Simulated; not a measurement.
HFSi, SMILES `F[SiH]` (charge 0, multiplicity 3).

Cartesian coordinates (Å):
```xyz
3

F      1.3319    -0.2321     0.0000
Si    -0.0654     0.5597     0.0000
H     -1.2665    -0.3276     0.0000
```
Charge 0, spin multiplicity 3.

Give the CASSCF energy and the corrected energy for frozen-core SC-NEVPT2@CASSCF(2e,2o)/cc-pVTZ // PBE0-D3(BJ)/def2-TZVP run with an electronic-structure code.


```json
{
 "CASSCF energy": "-388.9694 Ha",
 "corrected_energy": "-389.3013 Ha"
}
```
